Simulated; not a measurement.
Results of the Gaussian-basis code of the program.

Basis-set series for C2H5ISi (`C=C[SiH2]I`). The species carries charge 0 and has multiplicity 1. I takes the def2 core potential. Geometry: relaxed with PBE0-D4/def2-TZVP. It is one conformer, not always the lowest.

| functional | basis | functions | energy (Eh) | HOMO (eV) | LUMO (eV) |
| --- | --- | --- | --- | --- | --- |
| PBE0-D4 | def2-TZVPP | 224 | -666.27378 | -7.52 | -1.14 |
| PBE0-D4 | def2-QZVPP | 416 | -666.28912 | -7.54 | -1.17 |
| ωB97M-V | def2-TZVPP | 224 | -666.39260 | -9.64 | 0.84 |
| ωB97M-V | def2-QZVPP | 416 | -666.40704 | -9.66 | 0.72 |

**Question.** Give the rows for def2-SVP. (An estimate is asked.)

**Answer.** The calculation gave: 
```json
{"functional": "PBE0-D4", "basis": "def2-SVP", "functions": "97", "energy (Eh)": "-666.07438", "HOMO (eV)": "-7.44", "LUMO (eV)": "-1.04"}
{"functional": "ωB97M-V", "basis": "def2-SVP", "functions": "97", "energy (Eh)": "-666.18626", "HOMO (eV)": "-9.54", "LUMO (eV)": "1.03"}
```

Positive LUMOs are unbound and depend on the basis.

Wall-clock times of runs on this molecule (9 atoms): PBE0-D4/def2-SVP single point, 1.1 s; PBE0-D4/def2-QZVPP single point, 6.5 s; wB97M-V/def2-TZVPP single point, 10 s; PBE0-D4/def2-TZVP vibrational analysis, 1.8 min. They ran on 4 threads of Arm Neoverse V1 (where recorded). Some hosts were shared with other jobs. The program was a development build.
